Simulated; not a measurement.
Species: Cl+. Configuration: [Ne] 3s1 3p4 4p1 (not the ground configuration).

Method: scalar-relativistic Kohn-Sham, PBE, spin-unpolarised, spherical densities, point nucleus; computed with a radial shooting solver on a logarithmic mesh with Libxc functionals.

Energy parts (hartree):
part                       energy
total                  -459.79000
kinetic                 461.90620
electron-nucleus      -1085.15603
Hartree                 190.80742
exchange-correlation    -27.34759

Orbitals (lengths in bohr, moments of r in powers of bohr; <r^-3> diverges for s and p1/2):
orbital	occ.	eigenvalue (hartree)	<r^-3>
1s	2	-101.9703	-
2s	2	-10.12234	-
2p	6	-7.88022	102.6
3s	1	-1.44734	-
3p	4	-0.96098	9.900
4p	1	-0.21742	1.112

The highest occupied level is 4p at -5.916 eV. The density falls to 0.001 e/bohr^3 at r = 4.64 bohr. Summed over all electrons, <r^2> = 43.65 bohr^2, which gives a Langevin (diamagnetic) susceptibility term of -34.6 x 10^-6 cm^3/mol.

Cost: the run behind this took 0.09 s (wall time) on one thread (processor not recorded).
